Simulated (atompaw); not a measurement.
Scattering properties, PAW (atompaw) potential for promethium (Pm)

| Quantity | Value |
| --- | --- |
| Element | promethium |
| Generator | atompaw 4.2.0.5 |
| Type | PAW |
| Functional | LDA (PW92) |
| Relativity | scalar-relativistic |
| Frozen core | [Kr] 4d10 |
| Valence charge | 15 |
| Reference configuration | 4f5 5s2 5p6 5d0 6s2 6p0 |
| Partial waves | 5s (bound): rc 2.20 bohr; 6s (bound): rc 3.00 bohr; 5p (bound): rc 3.00 bohr; 6p (bound, empty): rc 3.00 bohr; 5d (bound, empty): rc 3.00 bohr; 5d channel at 0.35 Ry: rc 3.00 bohr; 4f (bound): rc 1.85 bohr; 4f channel at 0.25 Ry: rc 1.85 bohr |
| Local potential | bessel scheme, radius 2.85 bohr |
| Core correction | smooth core density matched at 2.75 bohr |
| Augmentation charge | besselshape compensation charge, radius 2.85 bohr; PAW radius 3.00 bohr; waves and projectors: custom rrkj gramschmidtortho |

The phase is arctan(r·u′/u) with u = r·R(r), unwrapped; energies in Ry, scanned from -5 to 5 Ry. A pole is an energy at which the radial function vanishes at the test radius. The pseudo phase is shifted by a multiple of π to meet the all-electron one at the reference energy, and phase errors are pseudo minus all-electron; the curves can meet again beyond the range given. Levels narrower than the energy grid can be missing from the lists of poles.

Task: For each channel, where are the poles, and over which energies does the pseudopotential scatter like the atom?

Result:

```json
{"channel": "s", "radius (bohr)": "3.02", "reference energy (Ry)": "-0.27", "poles, all-electron": "-3.02, 2.52", "poles, pseudo": "-3.02, 2.19", "unbroken range about the reference energy with phases within 0.05 rad": "below 2.8", "phase error 1 Ry above the reference energy (rad)": "-0.020"}
{"channel": "p", "radius (bohr)": "3.02", "reference energy (Ry)": "-0.09", "poles, all-electron": "-1.49, 3.76", "poles, pseudo": "-1.50, 3.31", "unbroken range about the reference energy with phases within 0.05 rad": "below 1.0", "phase error 1 Ry above the reference energy (rad)": "-0.034"}
{"channel": "d", "radius (bohr)": "3.02", "reference energy (Ry)": "-0.14", "poles, all-electron": "0.67", "poles, pseudo": "0.67", "unbroken range about the reference energy with phases within 0.05 rad": "below 2.3", "phase error 1 Ry above the reference energy (rad)": "+0.000"}
{"channel": "f", "radius (bohr)": "3.02", "reference energy (Ry)": "-0.17", "poles, all-electron": "-0.12, 3.30", "poles, pseudo": "-0.12, 3.54", "unbroken range about the reference energy with phases within 0.05 rad": "below 4.1", "phase error 1 Ry above the reference energy (rad)": "+0.001"}
```

Phases in the s channel:

```
E (Ry)  all-electron  pseudo
 -5.00         1.402   1.401
 -4.76         1.396   1.394
 -4.52         1.388   1.387
 -4.28         1.379   1.378
 -4.04         1.368   1.366
 -3.80         1.352   1.350
 -3.56         1.324   1.322
 -3.32         1.241   1.239
 -3.08        -1.398  -1.398
 -2.84        -1.708  -1.710
 -2.60        -1.755  -1.757
 -2.36        -1.783  -1.785
 -2.12        -1.807  -1.809
 -1.88        -1.831  -1.833
 -1.64        -1.859  -1.861
 -1.40        -1.894  -1.896
 -1.16        -1.938  -1.940
 -0.92        -1.999  -2.000
 -0.68        -2.088  -2.089
 -0.44        -2.232  -2.232
 -0.20        -2.489  -2.489
  0.04        -2.963  -2.967
  0.28        -3.596  -3.611
  0.52        -4.047  -4.066
  0.76        -4.289  -4.309
  1.00        -4.427  -4.447
  1.24        -4.513  -4.535
  1.48        -4.573  -4.596
  1.72        -4.617  -4.643
  1.96        -4.652  -4.680
  2.20        -4.680  -4.713
  2.44        -4.705  -4.743
  2.68        -4.726  -4.773
  2.92        -4.747  -4.803
  3.16        -4.766  -4.838
  3.40        -4.785  -4.880
  3.64        -4.805  -4.936
  3.88        -4.827  -5.019
  4.12        -4.851  -5.163
  4.36        -4.879  -5.474
  4.60        -4.914  -6.227
  4.84        -4.959  -7.042
```

The atompaw run behind this took 15 s on one thread (processor not recorded).
